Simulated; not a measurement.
Mn2+, 23 electrons, occupied as [Ar] 3d5.

Method: non-relativistic Kohn-Sham, SCAN, spin-unpolarised, spherical densities, point nucleus; meta-GGA in the generalised Kohn-Sham scheme; computed with a radial shooting solver on a logarithmic mesh with Libxc functionals.

Energy parts (eV):
| part | energy |
|---|---|
| total | -31292.171 |
| kinetic | 31267.550 |
| electron-nucleus | -73944.224 |
| Hartree | 12785.414 |
| exchange-correlation | -1400.911 |

Orbitals (lengths in bohr, moments of r in powers of bohr; <r^-3> diverges for s and p1/2; r(max) is where P^2 peaks):
orbital  occ.  eigenvalue (eV)  <r^-3>   r(max)
1s          2        -6415.152       -  0.04054
2s          2        -759.3906       -   0.2348
2p          6        -651.9892   405.3   0.1896
3s          2        -105.0686       -   0.7438
3p          6         -73.7902   48.83   0.7566
3d          5         -24.2808   4.225   0.7629

The highest occupied level is 3d at -24.281 eV. The electron density at the nucleus is 1.056e+04 e/bohr^3.

Cost: the calculation behind this took 0.06 s on one thread (processor not recorded).
